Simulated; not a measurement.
Problem. The mean radii <r> (bohr) of the occupied orbitals of an atom or ion are listed with their occupations. All-electron calculation, scalar-relativistic Kohn-Sham, PBE, spin-polarised, spherical densities, finite nucleus; Fermi nuclear charge, rms radius of each element as measured or else 0.836 A^(1/3) + 0.57 fm. Program: a radial shooting solver on a logarithmic mesh with Libxc functionals.

orbital  occ.      <r>
1s up       1  0.01480
1s down     1  0.01480
2s up       1  0.06222
2s down     1  0.06222
2p up       3  0.05719
2p down     3  0.05719
3s up       1   0.1605
3s down     1   0.1605
3p up       3   0.1635
3p down     3   0.1635
3d up       5   0.1484
3d down     5   0.1484
4s up       1   0.3502
4s down     1   0.3502
4p up       3   0.3751
4p down     3   0.3751
4d up       5   0.3914
4d down     5   0.3913
4f up       7   0.3971
4f down     7   0.3971
5s up       1   0.7500
5s down     1   0.7500
5p up       3   0.8473
5p down     3   0.8471
5d up       5    1.033
5d down     5    1.031
6s up       1    1.737
6s down     1    1.733
6p up       3    2.145
6p down     2    2.151

Name the element and its charge. Open shells, if any, are filled with parallel spins first.

Solution. Z = 87, francium, charge +2: Fr2+ in [Hg] 6p5. The 1s radius gives Z: for a bare nucleus <r> = (2 gamma + 1)/(2Z) with gamma = sqrt(1 - (Z/c)^2), 0.01463 bohr for Z = 87, and screening makes it slightly larger (0.01480 here). The occupations add up to 85, and the charge is Z minus that.

Time and hardware: the run behind this needed 0.4 s of wall time on one thread (processor not recorded).
